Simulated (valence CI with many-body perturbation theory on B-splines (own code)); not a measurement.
Sensitivity of CI+MBPT for Es85+

Calculated by valence CI with perturbative core correlation (CI+MBPT): four valence electrons over a frozen Dirac-Fock core [Ne], radial functions for each j: 6 s, 6 p, 5 d, 3 f, 1 g, with the one-electron correlation potential Σ1, the two-electron term Σ2, the three-electron term Σ3, Breit, model QED; selected CI, second order for the rest, scaled by the run's own slope (own B-spline code, finite nucleus).

No measured spectrum was set against this ion. As an estimate, large intervals hold to a few tenths of a per cent, small ones and those within an open d or f shell to about a per cent.

The reference run has the lowest level (3s^2 3p1/2^2) J=0 and an ionisation energy of 13814.3 eV. Its largest variational space holds 9984 state functions.

Levels are named by their leading jj configuration (3d3/2^4 stands for four electrons in 3d with j = 3/2), which in mixed levels can hold well under half, so a name can repeat and another be missing.

Changed runs:
A. scale of Σ1 1 → 0; scale of Σ2 1 → 0; three-electron term on → off
B. natural orbitals for correlation on → off
C. orbitals per symmetry with explicit Σ2 and valence Breit (the others get mean screening factors) 5 → 7
D. start configuration 3s2 3p2 → 3s2 3p3 (bad on purpose)

Excitation energies of the reference run in cm⁻¹, and shifts in cm⁻¹:

| Level | Reference | A | B | C |
| --- | --- | --- | --- | --- |
| (3s^2 3p1/2 3p3/2) J=1 | 12170400 | -6335 | -2104 | +25 |
| (3s^2 3p1/2 3p3/2) J=2 | 12268400 | -5887 | -1765 | +41 |
| (3s 3p1/2^2 3p3/2) J=2 | 14418300 | -2635 | -2355 | +34 |
| (3s 3p1/2^2 3p3/2) J=1 | 14674600 | -516 | -1734 | +16 |
| (3s^2 3p1/2 3d3/2) J=2 | 14740400 | -117 | -1939 | +47 |
| (3s^2 3p1/2 3d3/2) J=1 | 15356800 | +7745 | -599 | +26 |
| (3s 3p1/2^2 3d3/2) J=1 | 17046300 | +4535 | -2040 | +15 |
| (3s 3p1/2^2 3d3/2) J=2 | 17139300 | +5095 | -1804 | +25 |
| (3s^2 3p1/2 3d5/2) J=2 | 17483800 | +461 | -2104 | +38 |
| (3s^2 3p1/2 3d5/2) J=3 | 17513900 | -293 | -1583 | +46 |
| (3s 3p1/2^2 3d5/2) J=3 | 19737200 | +4392 | -2275 | +36 |
| (3s 3p1/2^2 3d5/2) J=2 | 19909800 | +5123 | -1425 | +24 |
| Ionisation energy (eV) | 13814.3 | -1.5 | -0.8 | +0.0076 |

Run D: It gave no result: the electrons of core and valence do not add up to the charge. The program said: "core and valence hold 15 electrons, the ion has 14".

Timing: 4 of the runs behind this needed 11 to 12 s of wall time each, on one thread of Arm Neoverse V1. The hosts were shared, so the times are rough.
